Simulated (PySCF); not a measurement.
B(Cl)3(OH2) (BCl₃H₂O), SMILES ClB(Cl)Cl.O (of its parts, which are bonded in the computed structure), neutral, multiplicity 1. Atoms are numbered in the order given.

```xyz
7

B     -0.0607    -0.0364     0.0000
Cl     0.4163     0.8293     1.5293
Cl     0.2243    -1.8040     0.0000
Cl     0.4163     0.8293    -1.5293
O     -1.7235     0.1592     0.0000
H     -1.9372     0.6905    -0.7875
H     -1.9372     0.6905     0.7875
```

Geometry: ωB97X-D3(BJ)/def2-SVP. The structure was generated by enumeration; whether it is a known compound was not checked.

Two levels are set side by side: PBE/pcSseg-1 (PySCF) and KT2/pcSseg-1 (PySCF). GIAO shifts against BF3 (¹¹B), H2O (¹⁷O), HCl (³⁵Cl), TMS (¹H) at the same level; non-relativistic, no solvent, atoms listed together averaged. Without spin–orbit terms, shifts of atoms bonded to Cl or Br come out too high at both levels. Differences are taken from unrounded values.

```tsv
quantity	KT2	PBE	PBE minus KT2
δ(¹¹B) of B1 (ppm)	3.8	4.2	0.4
δ(¹⁷O) of O5 (ppm)	141.4	145.7	4.4
δ(¹H) of H6, H7 (ppm)	4.42	4.39	-0.02
```

Rough cost on one machine, each run with all the roots and properties that it gave: KT2 against PBE within a factor of 2.
